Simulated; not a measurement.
Results of a calculation; reference values are marked as such.
How relativity changes the ionisation of neutral plutonium ([Rn] 5f6 7s2) to Pu+ ([Rn] 5f6 7s1). Spin-unpolarised spherical Kohn-Sham, PBE, point nucleus unless stated (finite: rms radius 5.8948 fm), a radial shooting solver on a logarithmic mesh with Libxc functionals. A level marked "c x" has the speed of light scaled by that factor and shares open shells by 2j + 1; other Dirac levels either fill j = l - 1/2 first or share by 2j + 1.

level                               E(Pu) (hartree)  E(Pu+) (hartree)  IE (eV)   HOMO  <r> HOMO (bohr)
non-rel.                                -27012.9193       -27012.7234    5.332     7s            4.833
scalar-rel.                             -29571.0508       -29570.8183    6.327     5f            1.442
scalar-rel., finite nucleus             -29549.1566       -29548.9244    6.318     5f            1.441
Dirac, 2j+1 shares                      -29692.0168       -29691.7835    6.349  5f7/2            1.488
Dirac, low j first                      -29692.1428       -29691.9109    6.311  5f5/2            1.432
Dirac, 2j+1 shares, finite nucleus      -29669.6549       -29669.4220    6.339  5f7/2            1.487
Dirac, c x 1.5                          -28022.6526       -28022.4454    5.640  7s1/2            4.574
Dirac, c x 3                            -27245.9740       -27245.7756    5.397  7s1/2            4.774

NIST Atomic Spectra Database: 6.026 eV (measured). The relativistic part of the total energy of Pu is -2657 hartree (Dirac, 2j+1 shares, finite nucleus), 9.8 % of the non-relativistic value. Spin polarisation and multiplet splitting of open shells are left out at every level.

Beside tabulated values, note that relativity, absent from the non-relativistic runs, is large for the heavy elements, and spin-unpolarised runs miss the spin-polarisation part of the exchange energy of open shells, and scalar-relativistic runs lack spin-orbit coupling.

Time and hardware: 16 timed runs behind this needed 0.16 to 0.29 s of wall time each (median 0.24 s), on one thread (processor not recorded).
